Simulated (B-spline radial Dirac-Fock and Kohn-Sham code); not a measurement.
X-ray emission lines of Pa²³⁺

System: protactinium as Pa²³⁺ in the configuration [Xe] 4f14.

Input file task.json (cfg lists n, l and occupation; rrms is the nuclear radius in fm):

```json
{"items": [{
  "Z": 91,
  "q": 23,
  "cfg": [[1, 0, 2], [2, 0, 2], [2, 1, 6], [3, 0, 2], [3, 1, 6], [3, 2, 10], [4, 0, 2], [4, 1, 6], [4, 2, 10], [4, 3, 14], [5, 0, 2], [5, 1, 6]],
  "A": 231,
  "rrms": 5.6995,
  "do": ["binding"]
}]}
```

Launch: `python xray_run.py task.json out`

Method: Dirac-Fock (average of configuration) total-energy differences with a finite nucleus, the Breit interaction including its frequency dependence, and self-energy and vacuum-polarisation corrections. Computed with a radial B-spline solver. A line energy is the difference of two single-hole energies; the list is a selection of electric-dipole transitions between resolved j subshells. The model has no electron correlation.

```
        line  energy (eV)  wavelength (Å)
 Kβ2' (K-N3)     111615.3         0.11108
Kβ2'' (K-N2)     111395.5         0.11130
  Kβ1 (K-M3)     108428.4         0.11435
  Kβ3 (K-M2)     107596.1         0.11523
  Kα1 (K-L3)      95865.6         0.12933
  Kα2 (K-L2)      92281.9         0.13435
 Lγ4 (L1-O3)      21010.1         0.59012
 Lγ3 (L1-N3)      20133.2         0.61582
 Lγ2 (L1-N2)      19913.5         0.62261
 Lγ1 (L2-N4)      19594.8         0.63274
 Lγ5 (L2-N1)      18950.8         0.65424
 Lβ3 (L1-M3)      16946.4         0.73163
 Lβ1 (L2-M4)      16714.7         0.74177
 Lβ7 (L3-O1)      16493.5         0.75172
 Lβ4 (L1-M2)      16114.1         0.76941
 Lβ2 (L3-N5)      16052.0         0.77239
Lβ15 (L3-N4)      16011.1         0.77436
 Lβ6 (L3-N1)      15367.2         0.80681
  Lη (L2-M1)      14954.1         0.82910
 Lα1 (L3-M5)      13298.7         0.93230
```
